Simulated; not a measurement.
Reactions of C5H10S, SMILES `CC1CCCS1`.

Computed with an electronic-structure code on PBE0-D4/def2-TZVP structures; ΔE is electronic, products minus reactants. CCSD(T)/CBS is the MP2 limit (def2-TZVPP, def2-QZVPP) plus CCSD(T) − MP2 in def2-TZVPP, frozen cores. This one scheme is used for every species, atoms too. DFT in def2-TZVPP. No spin–orbit coupling; open shells (•) take unrestricted orbitals. Spin–orbit coupling would lower the free atoms: a little for C, S. Elements past krypton have def2 core potentials. For Se, Sn outer-core shells are correlated without core-valence functions, so the limit isn't a true one: a few kJ/mol of doubt a bond, and 10 to 20 or more in all where bonds break to atoms. Scalar relativity is left out up to krypton. Each species was taken in one conformer, which may not be the lowest.

```json
{"reaction": "`CC1CCCS1` + `[BH]1[NH][SnH2]1` → `[CH3][SnH]1[BH][NH]1` + `C1CCSC1`", "CCSD(T)/CBS(def2) (kcal/mol)": "-5.4"}
{"reaction": "`CC1CCCS1` → 5 C• + 10 H• + S•", "CCSD(T)/CBS(def2) (kcal/mol)": "1527.2"}
{"reaction": "`CC1CCCS1` → `CC1CCSC1`", "CCSD(T)/CBS(def2) (kcal/mol)": "?"}
{"reaction": "`CC1CCCS1` + `FB(Cl)[SeH]` → `C[Se]B(F)Cl` + `C1CCSC1`", "CCSD(T)/CBS(def2) (kcal/mol)": "?"}
{"reaction": "`CC1CCCS1` → `C1CCSCC1`", "CCSD(T)/CBS(def2) (kcal/mol)": "-0.2"}
{"reaction": "`CC1CCCS1` + H₂ → `C1CCSC1` + CH₄", "CCSD(T)/CBS(def2) (kcal/mol)": "-14.0"}
{"reaction": "`CC1CCCS1` → `C1CCSC1` + `[CH2]` (triplet)", "CCSD(T)/CBS(def2) (kcal/mol)": "106.3"}
{"reaction": "`CC1CCCS1` → `SC1CCCC1`", "CCSD(T)/CBS(def2) (kcal/mol)": "4.5"}
```

(1) Fill in the missing values. (Best estimate.)

Largest T1 diagnostic: 0.016, for `[BH]1[NH][SnH2]1`.

Results:

(1) Computed: `CC1CCCS1` → `CC1CCSC1`: +0.4 kcal/mol; `CC1CCCS1` + `FB(Cl)[SeH]` → `C[Se]B(F)Cl` + `C1CCSC1`: +1.6 kcal/mol.

Wall times of runs on species here (2 to 16 atoms): PBE0-D4/def2-TZVPP single point (12 runs), 0.05 to 7.5 s each on 2 to 4 threads, plus one NVIDIA H100 GPU for 4 of the runs; PBE0-D4/def2-TZVP vibrational analysis (12 runs), 0.15 s to 3.5 min each on 2 to 4 threads, plus one NVIDIA H100 GPU for 4 of the runs. They ran on various AMD EPYC, Arm Neoverse and Intel Xeon processors (where recorded). Some hosts and some GPUs were shared, and the program was a development build.
